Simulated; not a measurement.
Program: an electronic-structure code. Geometries: PBE0-D4/def2-TZVP. ΔE: electronic, gas phase. CCSD(T)/CBS adds triple-zeta CCSD(T) − MP2 to the extrapolated MP2 energy (def2 sets, frozen cores). Functionals use def2-TZVPP. B3LYP here is the variant with VWN-RPA as its local correlation; programs differ in this. def2 core potentials past Kr. For Mo, Y outer-core shells are correlated without core-valence functions, which leaves a few kJ/mol of doubt a bond. One conformer a species, not always the lowest.

Reaction (redistribution): `C[O][Y]([OH])[OH]` + `[O]=[Mo]([OH])([OH])([Cl])[Cl]` → `[OH][Y]([OH])[OH]` + `C[O][Mo](=[O])([OH])([Cl])[Cl]`

```csv
level,ΔE (kcal/mol)
ωB97X-V,-5.5
B3LYP,-4.8
```

**Question.** What does CCSD(T)/CBS give? (Estimate.)

**Answer.** The program gave: -6.6 kcal/mol. The listed levels differ from it by 1.1, 1.8 kcal/mol.

Largest T1 diagnostic among the species: 0.024, so the coupled-cluster value is less sure than usual.

In def2-TZVPP, CCSD(T) changes the Hartree–Fock value by −1.8 kcal/mol (the triples alone add −0.7 kcal/mol) and MP2 changes it by −3.1 kcal/mol. The D4 term adds −1.4 kcal/mol with B3LYP and −0.8 kcal/mol with PBE0; it sums over pairs of atoms, weighted by their polarisabilities, and B3LYP, whose exchange is more repulsive, gets the larger term.

CCSD(T)/CBS has its own doubt, a few kJ/mol and more with outer-core shells, so smaller differences from it don't rank the levels.

Wall times of runs on species here (7 to 11 atoms): PBE0-D4/def2-TZVPP single point (4 runs), 1.6 to 8 s each on 2 to 4 threads, plus one NVIDIA H100 GPU for one of the runs; PBE0-D4/def2-TZVP vibrational analysis (3 runs), 46 s to 2.4 min each on 2 to 4 threads, plus one NVIDIA H100 GPU for one of the runs. They ran on AMD EPYC 7R13 or Arm Neoverse V1. The hosts and some GPUs were shared with other jobs. The program was a development build.
